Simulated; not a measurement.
Reactions of C$_{5}$H$_{15}$ClHfN$_{2}$O (`C[O][Hf]([Cl])([N](C)C)[N](C)C`).

Computed with an electronic-structure code on PBE0-D4/def2-TZVP structures; ΔE is electronic, products minus reactants. CCSD(T)/CBS is the MP2 limit (def2-TZVPP, def2-QZVPP) plus CCSD(T) − MP2 in def2-TZVPP, frozen cores. This one scheme is used for every species. Functionals use def2-TZVPP. def2 core potentials past Kr. For Hf, In, Sn outer-core shells are correlated without core-valence functions, which leaves a few kJ/mol of doubt a bond. Scalar relativity is left out up to krypton. One conformer a species, not always the lowest.

```
                                                                                                             reaction  r2SCAN-D4 (kcal/mol)  ωB97M-V (kcal/mol)  CCSD(T)/CBS(def2) (kcal/mol)
      `C[O][Hf]([Cl])([N](C)C)[N](C)C` + `[OH][In]([Cl])[Cl]` → `C[O][In]([Cl])[Cl]` + `C[NH][Hf]([Cl])([O]C)[N](C)C`                   9.1                 9.2                           9.5
                       `C[O][Hf]([Cl])([N](C)C)[N](C)C` + dimethylamine → `C[N](C)[Hf]([Cl])([N](C)C)[N](C)C` + CH₃OH                  16.6                16.9                          15.4
                    `C[O][Hf]([Cl])([N](C)C)[N](C)C` + `[NH2][ZnH]` → `C[NH][ZnH]` + `C[N](C)[Hf]([OH])([Cl])[N](C)C`                   0.4                 0.2                           0.2
`C[O][Hf]([Cl])([N](C)C)[N](C)C` + `[CH3][SnH]([NH2])[OH]` → `C[O][SnH]([CH3])[NH2]` + `C[NH][Hf]([Cl])([O]C)[N](C)C`                   8.6                 8.5                           9.0
                               `C[O][Hf]([Cl])([N](C)C)[N](C)C` + `CBCO` → `CBCOC` + `C[N](C)[Hf]([OH])([Cl])[N](C)C`                  -3.4                -3.5                          -3.3
```

Largest T1 diagnostic: 0.016, for `[NH2][ZnH]`.

Wall-clock times of runs on species here (5 to 29 atoms): PBE0-D4/def2-TZVPP single point (14 runs), 1.2 to 18 s each on 2 to 11 threads, plus one NVIDIA H100 GPU for 5 of the runs; CCSD(T)/def2-TZVPP single point (12 runs), 5.5 s to 3.8 min each on 2 to 11 threads, plus one NVIDIA H100 GPU for 5 of the runs. They ran on various AMD EPYC, Arm Neoverse and Intel Xeon processors (where recorded). Some hosts and some GPUs were shared, so the times are rough. The program was a development build.
